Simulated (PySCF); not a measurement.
A GIAO shielding run with PySCF 2.14.0 with density-fitted response routines (density fitting, non-relativistic, gas phase) on `InChI=1S/C4H13NSi2/c5-7-2-1-4(7)3-6/h4,7H,1-3,5H2,6H3/t4-,7-/m1/s1`:

```
$ OMP_NUM_THREADS=1 python probes_run.py task.json out

{"job": {"kind": "nmr", "xc": "PBE0", "basis": "pcSseg-1"}, "charge": 0, "multiplicity": 1}
N     -0.737008     1.615340     1.670925
Si    -1.068548     1.057648     0.074462
C     -2.314207    -0.386651     0.050282
C     -1.233671    -1.364883    -0.454568
C     -0.067202    -0.381946    -0.720898
C      1.260869    -0.798961    -0.097506
Si     2.671416     0.420852    -0.442195
H     -0.063499     2.352835     1.796016
H     -0.654113     0.942590     2.416464
H     -1.282877     2.259872    -0.727620
H     -3.127122    -0.271408    -0.662401
H     -2.759309    -0.681372     0.997975
H     -0.964645    -2.087447     0.316541
H     -1.539104    -1.920346    -1.341423
H      0.082312    -0.258929    -1.796777
H      1.540592    -1.787170    -0.477868
H      1.129618    -0.916199     0.981787
H      2.923625     0.498362    -1.882958
H      2.312516     1.754372     0.054444
H      3.885208    -0.035880     0.242284
```

Hardware: 1 thread of an Intel Xeon Platinum 8259CL, shared host. The job also computes population analyses, field gradients, ring-centre shieldings.

Q: How large is the calculation?

A: 72 electrons, 198 basis functions and 1068 auxiliary functions.

Q: How long does it take, and how much memory does it need?

A: 53 s of wall time, with 12 SCF cycles and 4 response iterations; peak memory 0.9 GiB. Times on a shared host scatter by some tens of per cent.
